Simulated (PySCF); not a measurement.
Cost of one run: shielding job, `C[S@@](=O)Cc1ccoc1[SiH3]`.

Method: GIAO PBE0/pcSseg-1 NMR shielding, non-relativistic, gas phase (PySCF 2.14.0, density-fitted response routines). Geometry: GFN2-xTB. Work: shieldings, ring-centre shieldings, charges and field gradients, density fitting. The command runs a driver script over a list of jobs; the input below is this job's line of settings and its coordinates in Å.

Command:
```bash
OMP_NUM_THREADS=1 python probes_run.py task.json out
```

Input:
```
{"job": {"kind": "nmr", "xc": "PBE0", "basis": "pcSseg-1"}, "charge": 0, "multiplicity": 1}
C      2.103528    -0.783023     0.750749
S      2.224347    -0.360798    -1.041978
O      2.817163    -1.531178    -1.687885
C      0.383075    -0.501475    -1.376461
C     -0.351015     0.554953    -0.659711
C     -0.199044     1.952986    -0.856270
C     -1.037267     2.547730     0.034775
O     -1.684875     1.629811     0.762490
C     -1.270762     0.403140     0.352611
Si    -2.064056    -1.081230     1.177161
H      1.459187    -0.059912     1.236611
H      1.709985    -1.787846     0.851883
H      3.104279    -0.736111     1.167751
H      0.299325    -0.391608    -2.457939
H      0.067477    -1.500779    -1.085758
H      0.443313     2.435139    -1.564386
H     -1.248508     3.579253     0.238320
H     -3.210566    -1.527132     0.382196
H     -2.478980    -0.674274     2.516696
H     -1.071754    -2.156967     1.256109
```

Hardware: Arm Neoverse V1, one thread, on a shared host. PySCF's memory limit was set to 1040 MB.

Question: How large is the basis?

Answer: 234 functions for 92 electrons, with 1258 fitting functions; the fitted three-index integrals, 1258 × 234 × 235/2 numbers of 8 bytes, come to 260 MiB.

Question: How long does the run take?

Answer: About 64 s. The SCF took 15 cycles.

Question: How much memory does it need at the peak?

Answer: About 0.99 GiB. Peak memory is the resident size of the whole Python process, interpreter and libraries included.

Question: At this speed, how long would 500 such jobs take on 32 cores, one job a core?

Answer: 500/32 gives 16 rounds of 64 s, about 17 min of wall time and 8.9 core-hours, if the jobs don't slow each other.

The SCF part of the output:
```
coarse grid: 18136 points
cycle   1  E = -1071.6820780144  dE =  1.840e+00  |g| = 9.407e-01  |ddm| = 4.382e+00
cycle   2  E = -1070.9492863909  dE =  7.328e-01  |g| = 2.095e+00  |ddm| = 4.257e+00
cycle   3  E = -1071.8338985406  dE = -8.846e-01  |g| = 2.950e-01  |ddm| = 3.635e+00
cycle   4  E = -1071.8515074884  dE = -1.761e-02  |g| = 1.269e-01  |ddm| = 4.749e-01
cycle   5  E = -1071.8550295625  dE = -3.522e-03  |g| = 3.249e-02  |ddm| = 1.466e-01
cycle   6  E = -1071.8552573192  dE = -2.278e-04  |g| = 1.322e-02  |ddm| = 3.989e-02
cycle   7  E = -1071.8552951337  dE = -3.781e-05  |g| = 4.364e-03  |ddm| = 1.413e-02
cycle   8  E = -1071.8552987855  dE = -3.652e-06  |g| = 1.036e-03  |ddm| = 4.326e-03
final grid: 167056 points
cycle   9  E = -1071.9370070294  dE = -2.381e-05  |g| = 1.537e-02  |ddm| = 4.437e-02
cycle  10  E = -1071.9368999059  dE =  1.071e-04  |g| = 2.763e-02  |ddm| = 4.152e-02
cycle  11  E = -1071.9370521776  dE = -1.523e-04  |g| = 3.615e-03  |ddm| = 3.069e-02
cycle  12  E = -1071.9370550254  dE = -2.848e-06  |g| = 3.835e-04  |ddm| = 3.708e-03
cycle  13  E = -1071.9370550506  dE = -2.528e-08  |g| = 1.675e-04  |ddm| = 4.805e-04
cycle  14  E = -1071.9370550569  dE = -6.247e-09  |g| = 4.052e-05  |ddm| = 2.140e-04
cycle  15  E = -1071.9370550572  dE = -3.552e-10  |g| = 1.427e-05  |ddm| = 6.951e-05
converged SCF energy = -1071.9370550572
```

On the final grid dE counts from the start density on that grid.

Times come from a shared host and carry two figures at best.
